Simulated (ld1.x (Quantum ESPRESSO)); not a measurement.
**phosphorus: excitation energies, all-electron against RRKJ**

* Element: P (Z = 15)
* Generator: ld1.x (Quantum ESPRESSO) 7.5
* Type: norm-conserving RRKJ (Kleinman–Bylander form)
* Functional: PBE
* Relativity: scalar-relativistic
* Frozen core: [He]
* Valence charge: 13
* Reference configuration: 2s2 2p6 3s2 3p2.75 (charge +0.25)
* Partial waves: 2s (bound): rc 0.65 bohr; 2p (bound): rc 0.65 bohr
* Local potential: all-electron potential smoothed inside 0.60 bohr (lloc = -1)
* Core correction: a·sin(br)/r model core inside 0.55 bohr

Occupied shells without a wave of their own: 3p, 3s. They enter only through the test configuration that unscreens the potential, and ld1.x also counts them in the model core charge.

Energies are relative to the spin-unpolarised reference configuration 2s2 2p6 3s2 3p2.75; without spin polarisation the order of configurations can differ from experiment.

ld1.x takes every shell without a wave as core, so the model core holds the 3p, 3s electrons as well and exchange and correlation see them twice. This cancels in the reference configuration, but the file is broken for other ones, and its errors say nothing about a proper core correction.

```csv
valence configuration,charge,ΔE all-electron (eV),error AE − PS (meV)
2s2 2p6 3s2 3p3,0,-1.627,-28
2s2 2p6 3s2 3p2,+1,8.102,+12
2s2 2p6 3s2 3p1,+2,27.249,-195
2s1 2p6 3s2 3p3,+1,186.931,-387
2s2 2p6 3s1 3p3,+1,17.223,-125
2s2 2p6 3s2 3p2.5,+0.5,2.147,+17
2s2 2p6 3s2 3p3.3,-0.3,-2.934,-73
```

The run behind this needed 1.3 s on one thread (processor not recorded).
